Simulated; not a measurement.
Reaction (formal exchange of groups at a Te–C bond): `[GeH3][CH2][TeH]` + `BNC` → `BNC[TeH]` + `[CH3][GeH3]`

Calculated with an electronic-structure code (gas phase, PBE0-D4/def2-TZVP geometries, no zero-point term in ΔE). CCSD(T)/CBS adds triple-zeta CCSD(T) − MP2 to the extrapolated MP2 energy (def2 sets, frozen cores). DFT in def2-TZVPP. B3LYP here is the variant with VWN-RPA as its local correlation; programs differ in this. def2 core potentials past Kr. For Ge, Te outer-core shells are correlated without core-valence functions, which leaves a few kJ/mol of doubt a bond. Scalar relativity is left out up to krypton. One conformer a species, not always the lowest.

`[GeH3][CH2][TeH]`:

Z-matrix (Å, degrees):
```
Ge
C 1 1.959
H 1 1.538 2 109.2
H 1 1.537 2 109.7 3 120.0
H 1 1.537 2 109.7 3 -120.0
Te 2 2.144 1 111.3 3 -179.1
H 2 1.089 1 109.6 3 -59.1
H 2 1.089 1 109.5 3 61.1
H 6 1.660 2 94.1 1 -178.9
```

`BNC`:

Cartesian coordinates in Å:
```
B -0.409 0.993 0.911
N -0.512 0.057 -0.102
C 0.548 -0.769 -0.632
H 0.655 1.168 1.433
H -1.388 1.600 1.237
H -1.406 -0.093 -0.544
H 1.472 -0.543 -0.100
H 0.330 -1.833 -0.505
H 0.710 -0.580 -1.698
```

`BNC[TeH]`:

```xyz
10

B    -1.061   -0.890   -0.855
N    -0.579   -0.337    0.323
C     0.787   -0.046    0.617
Te    1.222    2.067    0.876
H    -0.281   -1.169   -1.720
H    -2.238   -1.071   -0.965
H    -1.223   -0.062    1.050
H     1.116   -0.492    1.559
H     1.421   -0.412   -0.187
H     0.838    2.412   -0.699
```

`[CH3][GeH3]`:

```xyz
8

C     0.416   -0.921   -0.228
Ge   -0.368    0.815    0.202
H    -0.036   -1.702    0.384
H     0.249   -1.162   -1.278
H     1.490   -0.908   -0.040
H    -1.885    0.798   -0.059
H     0.264    1.919   -0.665
H    -0.130    1.160    1.683
```

```
             level  ΔE (kcal/mol)  difference from CCSD(T)/CBS
            PBE-D4           -2.6                         -1.8
         r2SCAN-D4           -2.5                         -1.7
           PBE0-D4           -2.0                         -1.2
          B3LYP-D4           -2.3                         -1.5
           ωB97X-V           -1.2                         -0.4
           ωB97M-V           -1.3                         -0.5
            B2PLYP           -1.8                         -1.0
               PBE           -2.6                         -1.8
            r2SCAN           -2.4                         -1.6
              PBE0           -2.0                         -1.2
             B3LYP           -2.3                         -1.5
     HF/def2-TZVPP           -0.7                          0.1
    MP2/def2-TZVPP           -1.2                         -0.4
SCS-MP2/def2-TZVPP           -0.9                         -0.1
   CCSD/def2-TZVPP           -1.0                         -0.2
CCSD(T)/def2-TZVPP           -1.2                         -0.4
     HF/def2-QZVPP           -0.6                          0.2
    MP2/def2-QZVPP           -0.9                         -0.1
SCS-MP2/def2-QZVPP           -0.7                          0.1
      HF/CBS(def2)           -0.5                          0.3
     MP2/CBS(def2)           -0.8                          0.0
    CCSD/CBS(def2)           -0.6                          0.2
       CCSD(T)/CBS           -0.8                            0
```

Largest T1 diagnostic among the species: 0.012.

CCSD(T)/CBS has its own doubt, a few kJ/mol and more with outer-core shells, so smaller differences from it don't rank the levels.

Wall-clock times of runs on species here (8 to 10 atoms): PBE-D4/def2-TZVPP single point (4 runs), 0.9 to 2.6 s each; B3LYP-D4/def2-TZVPP single point (4 runs), 1.1 to 4.1 s each; B97M-V/def2-TZVPP single point (2 runs), 2.5 to 8 s each; wB97M-V/def2-TZVPP single point (4 runs), 3 to 11 s each; MP2/def2-QZVPP single point (4 runs), 4.6 to 19 s each; CCSD(T)/def2-TZVPP single point (4 runs), 10 s to 2.5 min each. They ran on 2 to 4 threads of Arm Neoverse V1 or Arm Neoverse V2 (where recorded). Some hosts were shared, and the program was a development build.
